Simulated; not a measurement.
Reactions of C$_{2}$H$_{7}$BSe (`B[Se]CC`).

Calculated with an electronic-structure code (gas phase, PBE0-D4/def2-TZVP geometries, no zero-point term in ΔE). CCSD(T)/CBS is the MP2 limit (def2-TZVPP, def2-QZVPP) plus CCSD(T) − MP2 in def2-TZVPP, frozen cores. This one scheme is used for every species. Functionals use def2-TZVPP. B3LYP here is the variant with VWN-RPA as its local correlation; programs differ in this. For As, Ge, Se outer-core shells are correlated without core-valence functions, which leaves a few kJ/mol of doubt a bond. Scalar relativity is left out up to krypton. One conformer a species, not always the lowest.

| reaction | CCSD/CBS(def2) (kJ/mol) | B3LYP-D4 (kJ/mol) | r2SCAN-D4 (kJ/mol) | PBE-D4 (kJ/mol) |
| --- | --- | --- | --- | --- |
| `B[Se]CC` + `C=CBCl` → `C=C[Se]CC` + `BBCl` | 171 | 167 | 171 | 167 |
| `B[Se]CC` + `N=C(O)Cl` → `COC(=N)Cl` + `B[Se]C` | 65 | 59 | 63 | 63 |
| `B[Se]CC` + `CCO` → `B[Se]C(C)O` + `CC` | -9 | -14 | -17 | -17 |
| `B[Se]CC` + `F[CH2][GeH3]` → `CC[SeH]` + `B[CH](F)[GeH3]` | 79 | 74 | 73 | 71 |
| `B[Se]CC` + `CC(O)(F)[SeH]` → `CC[Se]BF` + `CC(O)[SeH]` | -155 | -149 | -143 | -141 |
| `B[Se]CC` + `OB(O)OC[SiH3]` → `CC[Se]B(O)O` + `BOC[SiH3]` | 8 | 3 | 8 | 4 |
| `B[Se]CC` + `[SiH3]N[AsH2]` → `C[AsH]N[SiH3]` + `B[Se]C` | -19 | -21 | -21 | -21 |
| `B[Se]CC` + `C#CCC` → `BCC#C` + `CC[Se]C` | 99 | 98 | 103 | 105 |
| `B[Se]CC` + `C[SiH3]` → `B[Se][SiH2]C` + `CC` | -99 | -96 | -99 | -96 |
| `B[Se]CC` + `C=CCSC=C` → `B[Se]C=C` + `C=CCSCC` | 4 | 6 | 7 | 7 |

(1) Give the CCSD(T)/CBS values in the same order. (Estimate.)

Largest T1 diagnostic: 0.014, for `BOC[SiH3]`.

## Answers

(1) The program gave: 173, 65, -12, 80, -153, 7, -21, 102, -98, 4 kJ/mol.

Wall-clock times of runs on species here (6 to 16 atoms): PBE-D4/def2-TZVPP single point (29 runs), 0.75 to 4.8 s each on 2 to 4 threads, plus one NVIDIA H100 GPU for 5 of the runs; CCSD(T)/def2-QZVPP single point (2 runs), 18 s to 4.8 min each on 2 threads, plus one NVIDIA H100 GPU for one of the runs. They ran on various AMD EPYC, Arm Neoverse and Intel Xeon processors (where recorded). Some hosts and some GPUs were shared, and the program was a development build.
